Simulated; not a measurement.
Consider the formal exchange of groups at a C–Ge bond: `C=[CH][GeH]1[CH2][CH2]1` + `FC(F)Cl` → `C=CC(F)(F)Cl` + `[CH2]1[CH2][GeH2]1`.

Calculated with an electronic-structure code (gas phase, PBE0-D4/def2-TZVP geometries, no zero-point term in ΔE). CCSD(T)/CBS is the MP2 limit (def2-TZVPP, def2-QZVPP) plus CCSD(T) − MP2 in def2-TZVPP, frozen cores. Functionals use def2-TZVPP. B3LYP here is the variant with VWN-RPA as its local correlation; programs differ in this. For Ge outer-core shells are correlated without core-valence functions, which leaves a few kJ/mol of doubt a bond. Scalar relativity is left out up to krypton. Each species was taken in one conformer, which may not be the lowest.

`C=[CH][GeH]1[CH2][CH2]1`:

Z-matrix (Å, degrees):
```
Ge
C 1 1.924
C 1 1.946 2 118.7
C 1 1.940 2 118.6 3 53.2
H 1 1.525 2 117.6 3 -152.2
C 2 1.328 1 123.6 3 -63.2
H 2 1.088 1 117.3 3 115.3
H 3 1.085 1 116.8 2 -5.8
H 3 1.085 1 118.7 2 -147.3
H 4 1.085 1 117.9 2 147.1
H 4 1.085 1 118.3 2 5.6
H 6 1.086 2 122.1 1 -2.4
H 6 1.086 2 121.6 1 177.6
```

`FC(F)Cl`:

```xyz
5

F     1.179   -0.653    0.063
C     0.070    0.087    0.013
F    -0.070    0.547   -1.232
Cl   -1.325   -0.901    0.444
H     0.146    0.920    0.712
```

`C=CC(F)(F)Cl`:

```xyz
9

C     0.119   -1.297   -0.589
C    -0.027    0.016   -0.589
C     0.022    0.840    0.650
F     0.329    0.122    1.735
F     0.946    1.810    0.539
Cl   -1.553    1.630    0.936
H     0.081   -1.858   -1.515
H     0.278   -1.850    0.328
H    -0.195    0.587   -1.495
```

`[CH2]1[CH2][GeH2]1`:

```xyz
9

C     0.712    0.128    0.665
C    -0.559    0.795    0.150
Ge   -0.144   -0.868   -0.766
H     1.652    0.623    0.444
H     0.677   -0.293    1.664
H    -1.414    0.804    0.816
H    -0.440    1.719   -0.403
H     0.459   -0.796   -2.162
H    -0.943   -2.113   -0.407
```

```
             level  ΔE (kJ/mol)
            B2PLYP          5.2
             B3LYP          3.0
   CCSD/def2-TZVPP          6.7
SCS-MP2/def2-QZVPP          8.5
```

What does CCSD(T)/CBS give? (An estimate is asked.)

Computed: +5.4 kJ/mol. The listed levels differ from it by -0.2, -2.4, 1.3, 3.1 kJ/mol.

Largest T1 diagnostic among the species: 0.012.

In def2-TZVPP, CCSD(T) changes the Hartree–Fock value by +4.1 kJ/mol (the triples alone add +0.3 kJ/mol) and MP2 changes it by +7.5 kJ/mol.

CCSD(T)/CBS has its own doubt, a few kJ/mol and more with outer-core shells, so smaller differences from it don't rank the levels.

Wall times of runs on species here (5 to 13 atoms): PBE0-D4/def2-TZVPP single point (4 runs), 1.6 to 3.3 s each on 2 to 4 threads, plus one NVIDIA H100 GPU for one of the runs; MP2/def2-QZVPP single point (4 runs), 4.5 to 25 s each on 2 to 4 threads, plus one NVIDIA H100 GPU for one of the runs; PBE0-D4/def2-TZVP relaxation (4 runs), 13 to 27 s each on 2 to 4 threads, plus one NVIDIA H100 GPU for one of the runs; CCSD(T)/def2-TZVPP single point (4 runs), 6 s to 3.1 min each on 2 to 4 threads, plus one NVIDIA H100 GPU for one of the runs; PBE0-D4/def2-TZVP vibrational analysis (3 runs), 28 s to 2.2 min each on 2 to 4 threads. They ran on AMD EPYC 7R13 or Arm Neoverse V1 (where recorded). Some hosts and some GPUs were shared with other jobs. The program was a development build.
